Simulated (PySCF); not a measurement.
Unknown compound

Molecular formula: C5H8Si. Simulated spectra:

¹H NMR (400 MHz, computed): δ 7.17 (m, 1H), 6.87 (d, 1H), 6.00 (m, 1H), 4.51 (m, 2H), 2.27 (s, 3H).

¹³C{¹H} NMR (computed): δ 157.4 (CH), 152.1 (C), 149.7 (CH), 131.0 (CH), 23.2 (CH3).

Relativity neglected, in vacuum, one averaged value for each set of equivalent atoms, one conformer. GIAO PBE0/pcSseg-1 shieldings; coordinates at the GFN2-xTB level; PySCF 2.14.

δ = σ(ref) − σ, references computed at the same level: ¹H (31.72 ppm) and ¹³C (186.93 ppm) vs TMS.

Task: Choose the structure that fits.
A. C#C[SiH2]/C=C\C
B. CC1=CC=C[SiH2]1
C. C=CC#C[SiH2]C
D. CC#C[SiH]1CC1
E. C#CC1C[SiH2]C1
F. C#C[C@]1(C)C[SiH2]1

Result: B. 

- Rings plus π bonds: 3 (1 ring in the answer).
- 5 carbon signals for 5 carbons: no two carbons are equivalent.
- Carbon types of the structure: 1 × C, 3 × CH, 1 × CH3, leaving 2 H on heteroatoms.
- δC 157.4, 149.7, 131.0: alkene CH; an sp2 carbon of a C=C bond.
- δC 152.1: fully substituted alkene carbon; as expected for a trigonal carbon in a double bond.
- δC 23.2: allylic methyl carbon; saturated and bonded to C and H only.
- δH 7.17, 6.87, 6.00: hydrogen on an alkene CH; attached to an sp2 carbon and in the plane of the double bond.
- δH 2.27: hydrogen on an allylic methyl carbon; allylic position.

The others: C=CC#C[SiH2]C has carbons computed at 138.3, 125.0, 114.1, 99.6, -4.5, with a different DEPT pattern; C#C[SiH2]/C=C\C has carbons computed at 159.9, 122.7, 104.2, 87.5, 24.6; CC#C[SiH]1CC1 would give 4 carbon signals, not 5; C#CC1C[SiH2]C1 would give 4 carbon signals, not 5; C#C[C@]1(C)C[SiH2]1 would give 6 signals for carbon-bound and other non-exchanging H, not 5.

Shifts are as computed. Against solution values, carbons near 30 ppm lie about +3 ppm off and those near 130 ppm about +5 ppm. Of 1309 compounds with measured shifts, 239 miss one by over three times the rms of a fit or turn the order of signals round; such compounds aren't used in these exercises. No couplings were computed; multiplicities are counted from neighbouring protons, with m where these are inequivalent, close in shift, in a saturated or five-membered ring or joined by F or P, and br s for small geminal =CH2 splittings.

Time and hardware: 6 timed runs behind this (PBE0/pcSseg-1 NMR shielding; inputs of 14 atoms) needed 17 to 61 s of wall time each (median 29 s), on one thread of various Arm Neoverse and Intel Xeon processors (where recorded). Some hosts were shared with other jobs.
